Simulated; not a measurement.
Calculated with an electronic-structure code (gas phase, PBE0-D4/def2-TZVP geometries, no zero-point term in ΔE). CBS: MP2 limit from def2 TZ/QZ plus the TZ coupled-cluster correction, frozen cores. Functionals use def2-TZVPP. For Ge outer-core shells are correlated without core-valence functions, which leaves a few kJ/mol of doubt a bond. Scalar relativity is left out up to krypton. Each species was taken in one conformer, which may not be the lowest.

`[CH3][GeH]([F])[N]=C=O` + `O[Si](F)(F)F` → `[CH3][GeH]([OH])[F]` + `O=C=N[Si](F)(F)F`  (redistribution)

| species | CAM-B3LYP energy (Eh) |
| --- | --- |
| `[CH3][GeH]([F])[N]=C=O` | -2385.66601 |
| `O[Si](F)(F)F` | -665.22715 |
| `[CH3][GeH]([OH])[F]` | -2293.41278 |
| `O=C=N[Si](F)(F)F` | -757.47126 |

Task: Work out ΔE.

Result: ΔE = (-2293.41278) + (-757.47126) − (-2385.66601) − (-665.22715) = 0.00912 Eh = +5.7 kcal/mol. CCSD(T)/CBS gives +6.7 kcal/mol.

Largest T1 diagnostic among the species: 0.014.

Leaving LDA and LC-ωPBE aside and taking each functional with its dispersion term where it has one, the values, not all of them listed here, spread over 2.0 kcal/mol, from BLYP-D4 to PBE-QIDH. At CCSD(T), def2-SVP lies −1.8 kcal/mol from the extrapolated value and def2-TZVPP +0.4 kcal/mol.

Wall times of runs on species here (6 to 10 atoms): BLYP-D4/def2-TZVPP single point (4 runs), 1.1 to 2.1 s each; CCSD(T)/def2-TZVPP single point (4 runs), 21 s to 6.2 min each. They ran on 2 to 4 threads of Arm Neoverse V1 or Arm Neoverse V2 (where recorded). Some hosts were shared with other jobs. The program was a development build.
